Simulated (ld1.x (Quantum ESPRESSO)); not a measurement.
## Pseudopotential generation for calcium: TM, LDA (PZ), scalar-relativistic.

Ca, norm-conserving Troullier–Martins (Kleinman–Bylander form), made with ld1.x (Quantum ESPRESSO) 7.5 (LDA (PZ), scalar-relativistic). Core [Ne], reference 3s2 3p6 3d0.5 4s1.5 4p0. Waves: 3s (bound): rc 1.75 bohr; 3p (bound): rc 1.15 bohr; 3d (bound): rc 3.35 bohr. Local part: the d channel. Core correction: a·sin(br)/r model core inside 0.85 bohr.

Occupied shells without a wave of their own: 4s. They enter only through the test configuration that unscreens the potential, and ld1.x also counts them in the model core charge.

All-electron outer shells of the reference configuration (LDA (PZ), scalar-relativistic, ld1.x):

```csv
shell,level (eV),outermost node (bohr),outermost maximum (bohr)
2s,-411.37,0.10,0.30
2p,-332.86,–,0.25
3s,-45.29,0.45,0.99
3p,-26.53,0.42,1.06
4s,-3.54,1.44,3.42
4p,-1.29,1.65,4.61
3d,-1.25,–,1.34
```

Calculated quality:

| Item | Value |
| --- | --- |
| Cutoffs needed | 60 Ry and 80 Ry (the cutoffs (Ry, on a coarse ladder) from which the occupation-weighted sum of valence levels, in a spherical-Bessel basis at the reference potential, stays within 10 and 1 mRy of its value at 400 Ry) |
| Ghost test | no extra level below or beside the all-electron valence levels (s, p, d, f tested) (spherical-Bessel basis up to 400 Ry, 20 bohr box) |
| Largest excitation error | -3863 meV (all-electron minus pseudo) for 3s2 3p6 3d0 4s0 4p0, out of 7 test configurations |

The potential misses its own reference levels by up to 0.8 eV. ld1.x takes every shell without a wave as core, so the model core holds the 4s electrons as well and exchange and correlation see them twice. This cancels in the reference configuration, but the file is broken for other ones, and its errors say nothing about a proper core correction.

Generation and tests took about 2.3 s on one core of a shared server CPU.
